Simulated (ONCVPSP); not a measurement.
What one change does to a pseudopotential (Pa, ONCV)

```
Element                 : Pa (Z = 91)
Generator               : ONCVPSP 4.0.1
Type                    : optimised norm-conserving Vanderbilt (ONCV)
Functional              : PBE
Relativity              : scalar-relativistic
Frozen core             : [Xe] 4f14 5d10
Valence charge          : 13
Reference configuration : 5f2 6s2 6p6 6d1 (charge +2)
Partial waves           : 6s: rc 2.40 bohr, ncon 4, nbas 7, qcut 4.4 1/bohr, 2 projectors, debl 1 Ha; 6p: rc 2.30 bohr, ncon 4, nbas 8, qcut 6.3 1/bohr, 2 projectors, debl 2 Ha; 6d: rc 4.00 bohr, ncon 4, nbas 8, qcut 3.8 1/bohr, 2 projectors, debl 0.6 Ha; 5f: rc 1.95 bohr, ncon 4, nbas 9, qcut 8.5 1/bohr, 2 projectors, debl 3.3 Ha
Local potential         : polynomial inside 1.70 bohr (lpopt 5, dvloc0 0 Ha)
Core correction         : Teter function, fcfact 2.25, rcfact 1.5
```

In the s channel the program set the typed energies aside and used -2.151, 0.050 Ha.

Change: s: rc 3.48.

Cutoffs: the cutoffs (Ha) at which the residual kinetic energy of the hardest occupied pseudo-wave falls to 1 and 0.1 mHa per electron; they do not see the model core or the augmentation charge, which bear on the density cutoff. Errors are all-electron minus pseudo energies relative to the spin-unpolarised reference configuration.

Task: Predict the effect on cutoff, ghosts and configuration errors.

Result: The potential gets neither clearly harder nor softer (29 Ha and 32 Ha → 29 Ha and 32 Ha); the f channel sets the loose cutoff, while the largest relative change is in s, which becomes softer; the lowest positive-energy flag moves from s at 23.5 eV to s at 4.9 eV; of the 4 tests that both files solve, the error grows in 2 and shrinks in 1 by more than 15 % and 0.3 meV (median size 5.7 → 33.4 meV); neither file shows a bound ghost.

```tsv
quantity	base	changed
cutoff, loose	29 Ha	29 Ha
cutoff, tight	32 Ha	32 Ha
loose cutoff by channel	s 7.8 Ha, p 13 Ha, d 4.5 Ha, f 29 Ha	s 3.4 Ha, p 13 Ha, d 4.5 Ha, f 29 Ha
bound ghosts	none	none
GHOST(+) flags under 300 eV	s at 23.5 eV, p at 125.8 eV	s at 4.9 eV, p at 125.8 eV
error for 5f2 6s2 6p6 6d1 7s2, meV [ΔE -18.41 eV]	+6.0	+95
error for 5f2 6s2 6p6 6d1 7s1, meV [ΔE -11.82 eV]	+5.4	+59
error for 5f2 6s2 6p6 6d0, meV [ΔE 17.89 eV]	-10	-8.3
error for 5f2 6s2 6p6 6d1 7p1, meV [ΔE -7.95 eV]	+4.1	+4.1
p: phases at 2.33 bohr within 0.05 rad from the reference energy up to (Ha; the scan ends near 5)	4.3	4.3
d: phases at 4.06 bohr within 0.05 rad from the reference energy up to (Ha; the scan ends near 5)	2.0	2.0
f: phases at 1.98 bohr within 0.05 rad from the reference energy up to (Ha; the scan ends near 5)	to the end of the scan	to the end of the scan
rms error of d²Exc/dni dnj with the model core, mHa	2.67	3.11
```

Cost: of two timed runs behind this, the shorter needed 10 s of wall time and the longer 12 s, on one thread (processor not recorded).
